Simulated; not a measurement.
Values are calculated unless marked as measured or tabulated.
Fr58+, configuration [Ar] 3d10 4s1. Level of theory: scalar-relativistic Kohn-Sham, r2SCAN, spin-polarised, spherical densities, finite nucleus; open shells are filled with parallel spins first (spin-orbit coupling, left out, can overturn this in heavy ions); meta-GGA in the generalised Kohn-Sham scheme; Fermi nuclear charge, rms radius 5.6951 fm (a radial shooting solver on a logarithmic mesh with Libxc functionals).

Radial electron density D(r) = 4 pi r^2 rho(r):

```
   r/bohr * D(r) (the largest magnitude, 163, reaches the edge; | marks zero)
 0.001487 |        *
 0.001676 |          *
  0.00189 |            *
 0.002131 |              *
 0.002403 |                *
 0.002688 |                  *
  0.00303 |                     *
 0.003417 |                       *
 0.003852 |                          *
 0.004309 |                             *
 0.004858 |                               *
 0.005477 |                                  *
 0.006176 |                                    *
 0.006963 |                                      *
 0.007788 |                                        *
 0.008781 |                                        *
 0.009901 |                                        *
  0.01116 |                                        *
  0.01259 |                                       *
  0.01408 |                                     *
  0.01587 |                                    *
   0.0179 |                                   *
  0.02018 |                                   *
  0.02275 |                                    *
  0.02545 |                                      *
  0.02869 |                                          *
  0.03235 |                                              *
  0.03648 |                                                  *
  0.04113 |                                                     *
    0.046 |                                                      *
  0.05186 |                                                     *
  0.05848 |                                                 *
  0.06593 |                                             *
  0.07434 |                                         *
  0.08315 |                                       *
  0.09375 |                                        *
   0.1057 |                                           *
   0.1192 |                                             *
   0.1344 |                                              *
   0.1503 |                                           *
   0.1695 |                                    *
   0.1911 |                           *
   0.2154 |                  *
    0.241 |           *
   0.2717 |      *
   0.3063 |   *
   0.3454 | *
   0.3894 |*
   0.4356 |*
   0.4911 *
   0.5537 *
   0.6243 *
   0.7039 *
   0.7873 *
   0.8877 *
```

D(r) has 3 maxima, at r = 0.00951, 0.0456, 0.129 bohr, and minima at 0.0192, 0.0859 bohr, inside which lie 1.88, 11.11 electrons.

Time and hardware: the calculation behind this needed 0.15 s of wall time on one thread (processor not recorded).
